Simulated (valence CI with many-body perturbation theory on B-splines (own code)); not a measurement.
# Mt⁵⁹⁺: fill in the table

Level of theory: relativistic CI+MBPT: four valence electrons over a frozen Dirac-Fock core [Kr] 4d10, radial functions for each j: 7 s, 7 p, 7 d, 7 f, 4 g, 2 h, with the one-electron correlation potential Σ1 (screened to all orders), the two-electron term Σ2, the three-electron term Σ3, Breit, model QED; selected single and double excitations, second order for the rest, scaled by the run's own slope (own B-spline code, finite nucleus).

No measured spectrum was set against this ion. As an estimate, large intervals hold to a few tenths of a per cent, small ones and those within an open d or f shell to about a per cent. The list stops below the first excitations out of the core. The start configuration was taken from a lighter ion of the sequence.

| Level | E (cm⁻¹) |
| --- | --- |
| (4f5/2^4) J=4 | 0 |
| (4f5/2^4) J=2 | ? |
| (4f5/2^4) J=0 | ? |
| (4f5/2^3 4f7/2) J=5 [a] | 267300 |
| (4f5/2^3 4f7/2) J=4 [a] | 299000 |
| (4f5/2^3 4f7/2) J=1 [a] | ? |
| (4f5/2^3 4f7/2) J=6 [a] | 320050 |
| (4f5/2^3 4f7/2) J=7 | 326710 |
| (4f5/2^3 4f7/2) J=3 [a] | ? |
| (4f5/2^3 4f7/2) J=8 | ? |
| (4f5/2^3 4f7/2) J=2 [a] | 333810 |
| (4f5/2^3 4f7/2) J=3 [b] | 341830 |
| (4f5/2^3 4f7/2) J=2 [b] | ? |
| (4f5/2^3 4f7/2) J=5 [b] | 378210 |
| (4f5/2^3 4f7/2) J=4 [b] | 412790 |
| (4f5/2^3 4f7/2) J=1 [b] | 440490 |
| (4f5/2^3 4f7/2) J=4 [c] | 469490 |
| (4f5/2^3 4f7/2) J=6 [b] | 469700 |
| (4f5/2^3 4f7/2) J=5 [c] | 502770 |
| (4f5/2^3 4f7/2) J=3 [c] | 503210 |

Levels are named by their leading jj configuration (3d3/2^4 stands for four electrons in 3d with j = 3/2), which in mixed levels can hold well under half, so a name can repeat and another be missing. Letters in brackets count levels of one name in rising energy.

Problem. The levels stand in rising order. What does the calculation give for the missing energies?

Solution. (4f5/2^4) J=2 56792; (4f5/2^4) J=0 184050; (4f5/2^3 4f7/2) J=1 [a] 314190; (4f5/2^3 4f7/2) J=3 [a] 329630; (4f5/2^3 4f7/2) J=8 331180; (4f5/2^3 4f7/2) J=2 [b] 356790.

Run time: the run behind this took 2.2 min of wall time on one thread of Intel Xeon at 2.3 GHz. The host was shared with other jobs, which can slow a run.
